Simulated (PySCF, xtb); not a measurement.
Al(H)(Me)2(PH3) (C2H10AlP), SMILES P.[AlH]([CH3])[CH3] (of its parts, which are bonded in the computed structure), neutral, multiplicity 1.

GFN2-xTB (xtb 6.7.1) at its own geometry gives an orbital gap of 3.71 eV and a dipole moment of 2.50 D.

Coordinates come from a B3LYP-D3(BJ)/def2-SVP optimisation.

Problem. What does CAM-B3LYP/def2-TZVP in PySCF give? (The exact figures need the calculation; the answer reports its results.)

Solution. gap 9.45 eV (levels -8.58 and 0.87 eV), dipole 3.73 D.
